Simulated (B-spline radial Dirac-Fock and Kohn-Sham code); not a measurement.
## Relativistic shifts of the levels of Lr⁴⁺

System: the Lr⁴⁺ ion in the configuration [Rn] 5f13.

Both columns are ΔSCF binding energies of the configuration average from a B-spline atomic structure program: non-relativistic Hartree-Fock with a point nucleus, and Dirac-Fock with a finite nucleus and the Coulomb interaction alone, averaged over the two j levels with weights 2j+1.

```csv
shell,Hartree-Fock (eV),Dirac-Fock (eV),shift (eV),shift (%)
1s,127732.7,154113.7,+26381.07,+20.65
2s,22853.5,30308.8,+7455.28,+32.62
2p,22168.3,24771.7,+2603.40,+11.74
3s,6067.1,8023.4,+1956.32,+32.24
3p,5724.6,6484.0,+759.41,+13.27
3d,5091.1,5062.5,-28.66,-0.56
4s,1686.7,2247.2,+560.52,+33.23
4p,1521.0,1733.3,+212.28,+13.96
4d,1212.4,1202.7,-9.65,-0.80
5s,424.3,574.6,+150.29,+35.42
5p,353.8,405.0,+51.20,+14.47
5d,227.4,220.8,-6.68,-2.94
5f,73.50,61.02,-12.48,-16.98
6s,95.08,124.5,+29.45,+30.97
6p,71.66,79.15,+7.49,+10.46
```

Relativity binds 1s, 2s, 2p, 3s, 3p, 4s, 4p, 5s, 5p, 6s, 6p more strongly, among those listed most of all 5s in relative terms, and 3d, 4d, 5d, 5f more weakly, because the contracted s and p shells screen the nucleus better.

Values without a named source are computed, but for edge energies of neutral atoms, which are taken from tables.
